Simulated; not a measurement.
The numbers below are computed, except where a source is named.
Problem. The mean radii <r> (bohr) of the occupied orbitals of an atom or ion are listed with their occupations. Level of theory: non-relativistic Kohn-Sham, PBE, spin-polarised, spherical densities, point nucleus (a radial shooting solver on a logarithmic mesh with Libxc functionals).

| orbital | occ. | <r> |
|---|---|---|
| 1s up | 1 | 0.01542 |
| 1s down | 1 | 0.01542 |
| 2s up | 1 | 0.06365 |
| 2s down | 1 | 0.06362 |
| 2p up | 3 | 0.05359 |
| 2p down | 3 | 0.05359 |
| 3s up | 1 | 0.1480 |
| 3s down | 1 | 0.1482 |
| 3p up | 3 | 0.1390 |

Name the element and its charge. Open shells, if any, are filled with parallel spins first.

Solution. Z = 98, californium, charge +83: Cf83+ in [Ne] 3s2 3p3. The 1s radius gives Z: for a bare nucleus <r> = 1.5/Z, 0.01531 bohr for Z = 98, and screening makes it slightly larger (0.01542 here). The occupations add up to 15, and the charge is Z minus that.

The run behind this needed 0.1 s (wall time) on one thread (processor not recorded).
